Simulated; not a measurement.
`[GaH2][N]1BC1` + H₂S → `[SH][GaH2]` + `B1CN1`  (ligand exchange at a Ga–N bond)

Computed with an electronic-structure code on PBE0-D4/def2-TZVP structures; ΔE is electronic, products minus reactants. CBS: MP2 limit from def2 TZ/QZ plus the TZ coupled-cluster correction, frozen cores. This one scheme is used for every species. DFT in def2-TZVPP. B3LYP here is the variant with VWN-RPA as its local correlation; programs differ in this. For Ga outer-core shells are correlated without core-valence functions, which leaves a few kJ/mol of doubt a bond. Scalar relativity is left out up to krypton.

```
             level  ΔE (eV)
            B97M-V    -0.38
          B3LYP-D4    -0.36
          BHLYP-D4    -0.35
           r2SCANh    -0.42
      MP2/def2-SVP    -0.31
     CCSD/def2-SVP    -0.33
     HF/def2-QZVPP    -0.32
SCS-MP2/def2-QZVPP    -0.29
```

Q: What does CCSD(T)/CBS give? (An estimate is asked.)

A: Computed: -0.35 eV. The listed levels differ from it by -0.03, -0.01, 0.00, -0.07, 0.04, 0.02, 0.03, 0.06 eV.

Q: What do rigid-rotor, harmonic-oscillator terms from PBE0-D4/def2-TZVP frequencies (298.15 K, 1 bar) make of the CCSD(T)/CBS value? (Estimate.)

A: the program gave: ΔZPE = +0.10 eV, ΔH = -0.27 eV, ΔS = 6 J/(mol·K), ΔG = -0.29 eV.

Largest T1 diagnostic among the species: 0.014.

Leaving LDA and LC-ωPBE aside and taking each functional with its dispersion term where it has one, the values, not all of them listed here, spread over 0.10 eV, from PBE-D4 to BLYP-D4. The D4 term adds +0.04 eV with B3LYP and +0.02 eV with PBE0; it sums over pairs of atoms, weighted by their polarisabilities, and B3LYP, whose exchange is more repulsive, gets the larger term.

CCSD(T)/CBS has its own doubt, a few kJ/mol and more with outer-core shells, so smaller differences from it don't rank the levels.

Wall times of runs on species here (3 to 9 atoms): CCSD(T)/def2-SVP single point (4 runs), 0.15 to 7.5 s each; PBE-D4/def2-TZVPP single point (4 runs), 0.2 to 3.7 s each; LC-wPBE/def2-TZVPP single point (2 runs), 1 to 3.9 s each; B97M-V/def2-TZVPP single point (4 runs), 0.55 to 14 s each; MP2/def2-QZVPP single point (2 runs), 6.5 to 29 s each; CCSD(T)/def2-QZVPP single point (2 runs), 8 s to 8.6 min each. They ran on 2 threads of Arm Neoverse V1 or Intel Xeon Platinum 8581C (where recorded). Some hosts were shared with other jobs. The program was a development build.
